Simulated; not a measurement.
(Cl)3Si-O-SiH3 (Si2Cl3OH3) was relaxed with PBE-D4 (def2-SVP) in these states: charge +1 doublet, neutral singlet. The geometries follow in no particular order.

A:

```xyz
9

Si    0.248    0.453    1.419
Cl    2.298    0.344    1.544
Cl   -0.583   -0.222    3.166
Cl   -0.294    2.415    1.108
O    -0.293   -0.484    0.189
Si   -0.333   -0.595   -1.499
H    -0.799   -1.979   -1.832
H    -1.289    0.426   -2.044
H     1.044   -0.357   -2.051
```

B:

```xyz
9

Si   -1.0244   -0.8660   -0.8366
Cl   -0.4885   -0.9311   -2.8091
Cl   -2.9494   -0.2274   -0.5768
Cl   -0.7342   -2.6741    0.0521
O    -0.0738    0.3246   -0.1648
Si    1.1010    0.9168    0.9147
H     0.4274    2.0957    1.5948
H     1.5832   -0.1653    1.8179
H     2.1587    1.5268    0.0077
```

Q: Judge from the bond lengths which geometry belongs to which state (an estimate).

A: A is the neutral singlet (Si1–O5 1.639 Å, Si1–Cl4 2.059 Å, Si6–H7 1.497 Å); B is the charge +1 doublet (Si1–O5 1.665 Å, Si1–Cl4 2.036 Å, Si6–H7 1.519 Å).

At PBE-D4/def2-SVP the gap within one spin of the relaxed charge 1 doublet nearly closes, so an electron or hole may be smeared out by delocalisation error.

Timing: of two timed runs behind this (PBE-D4/def2-SVP relaxation; inputs of 9 atoms), the shorter needed 15 s of wall time and the longer 56 s, on 2 threads of AMD EPYC 7R13. Launch command: `dft run in.yaml --threads 2 --pin off --events-out ev --progress --plain --max-ram 31744MiB --backend cpu`. The hosts were shared, so the times are rough. The program was a development build.
